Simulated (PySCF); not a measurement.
Identify the unknown among the candidates.

All candidates are C6H6BrN.

| technique | computed result |
| --- | --- |
| 1H NMR | chemical shifts (computed TMS as zero) by class: 7.24 (1 H), 6.96 (1 H), 6.87 (1 H), 6.56 (1 H), 3.39 (2 H) ppm [GIAO B97-2/pcSseg-2] |
| 13C NMR | chemical shifts (computed TMS as zero) by class: 155.4 (1 C), 147.6 (1 C), 137.1 (1 C), 126.9 (1 C), 122.3 (1 C), 116.8 (1 C) ppm [GIAO B97-2/pcSseg-2] |
| NMR, other nuclei | isotropic shieldings of nuclei other than C and H, by class: 188 (1 N), 2025 (1 Br) ppm [GIAO B97-2/pcSseg-2] |
| Dipole | 3.05 D [B97-2/pcSseg-2] |
| Rotational structure | rotational constants A, B, C: 3.336, 0.772, 0.627 GHz [PBE0-D3(BJ)/def2-TZVP] |

Gas-phase values; electronic properties from PySCF, density fitting. Levels stand in brackets. Isolated species at its PBE0-D3(BJ)/def2-TZVP geometry, gas phase. Relativistic effects, spin–orbit coupling among them, are left out although an element past zinc is present. Each NMR value is the plain mean over a class of atoms that symmetry, rotation or inversion makes alike.

Question: Which candidate is it?
A. `Nc1ccc(Br)cc1`
B. `Nc1cccc(Br)c1`
C. `Nc1ccccc1Br`

Answer: B. It is `Nc1cccc(Br)c1`. Numbering: `[NH2:1][c:2]1[cH:3][cH:4][cH:5][c:6]([Br:7])[cH:8]1`. Its formula, C6H6BrN, gives 4 degrees of unsaturation: 1 ring and 3 π bonds in the structure found (Kekulé form). 6 carbons fall into 6 classes; from least to most shielded: aromatic carbon bearing nitrogen [C2] (155.4 ppm), aromatic C–Br carbon [C6] (147.6 ppm), aromatic CH carbon [C4] (137.1 ppm), aromatic CH carbon [C5] (126.9 ppm), aromatic CH carbon [C8] (122.3 ppm), aromatic CH carbon [C3] (116.8 ppm). Hydrogen classes from least to most shielded: 1 H on an aromatic CH carbon, C4 (7.24 ppm), 1 H on an aromatic CH carbon, C5 (6.96 ppm), 1 H on an aromatic CH carbon, C8 (6.87 ppm), 1 H on an aromatic CH carbon, C3 (6.56 ppm), 2 H on an aniline-type nitrogen, N1 (3.39 ppm). The other shieldings belong to: 188 ppm, aniline-type nitrogen [N1]; 2025 ppm, aryl bromine [Br7]. By its constants the optimised geometry is an asymmetric top. NMR values of atoms bound to Br lack the spin–orbit term that these neighbours bring.

The others, at the same levels:
- `Nc1ccc(Br)cc1` fails: it has 4 carbon classes against 6; its computed 13C shifts are 153.1 (1 C), 140.0 (2 C), 131.4 (1 C), 119.9 (2 C) ppm, 1H shifts are 7.40 (2 H), 6.66 (2 H), 3.36 (2 H) ppm and rotational constant A is 5.669 GHz (against 3.336 GHz).
- `Nc1ccccc1Br` fails: its computed 13C shifts are 152.6 (1 C), 140.3 (1 C), 135.0 (1 C), 127.2 (1 C), 123.6 (1 C), 119.6 (1 C) ppm, 1H shifts are 7.56 (1 H), 7.28 (1 H), 6.83 (1 H), 6.82 (1 H), 4.04 (2 H) ppm and rotational constant A is 2.884 GHz (against 3.336 GHz).

Each candidate is one conformer, not necessarily the lowest. Dipoles, sizes and rotational constants follow the conformer. The torsions of the flexible species, by atom-mapped SMILES:
- `[NH2:1][c:2]1[cH:3][cH:4][cH:5][c:6]([Br:7])[cH:8]1`: H–N1–C2–C3 -24°, H–N1–C2–C3 -159°
- `[NH2:1][c:2]1[cH:3][cH:4][c:5]([Br:6])[cH:7][cH:8]1`: H–N1–C2–C3 -24°, H–N1–C2–C3 -159°
- `[NH2:1][c:2]1[cH:3][cH:4][cH:5][cH:6][c:7]1[Br:8]`: H–N1–C2–C3 162°, H–N1–C2–C3 23°

Wall time of the runs with 14 atoms in the input: B97-2/pcSseg-2 NMR shielding (3 runs), 1.8 to 4.1 min each; PBE0-D3(BJ)/def2-TZVP geometry optimisation (3 runs), 9.3 to 22 min each. They ran on 2 threads of AMD EPYC or Intel Xeon at 2.5 GHz. Each time covers all that its run computed. The hosts were shared, so the times are rough.
